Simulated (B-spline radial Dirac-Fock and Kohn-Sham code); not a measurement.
# Relativistic shifts of the levels of Bk³⁷⁺

System: berkelium as Bk³⁷⁺, configuration [Kr] 4d10 4f14.

Both columns are ΔSCF binding energies of the configuration average from a radial finite-basis atomic code: non-relativistic Hartree-Fock with a point nucleus, and Dirac-Fock with a finite nucleus and the Coulomb interaction alone, averaged over the two j levels with weights 2j+1.

| shell | Hartree-Fock (eV) | Dirac-Fock (eV) | shift (eV) | shift (%) |
| --- | --- | --- | --- | --- |
| 1s | 114007.5 | 133727.2 | +19719.70 | +17.30 |
| 2s | 21132.0 | 26656.3 | +5524.29 | +26.14 |
| 2p | 20497.3 | 22433.6 | +1936.22 | +9.45 |
| 3s | 6347.1 | 7806.4 | +1459.26 | +22.99 |
| 3p | 6034.8 | 6614.9 | +580.12 | +9.61 |
| 3d | 5459.4 | 5456.7 | -2.64 | -0.05 |
| 4s | 2500.1 | 2932.6 | +432.57 | +17.30 |
| 4p | 2351.4 | 2528.1 | +176.70 | +7.51 |
| 4d | 2076.9 | 2089.0 | +12.10 | +0.58 |
| 4f | 1696.9 | 1671.5 | -25.41 | -1.50 |

Relativity binds 1s, 2s, 2p, 3s, 3p, 4s, 4p, 4d more strongly, among those listed most of all 2s in relative terms, and 3d, 4f more weakly, because the contracted s and p shells screen the nucleus better.

Values without a named source are computed, but for edge energies of neutral atoms, which are taken from tables.
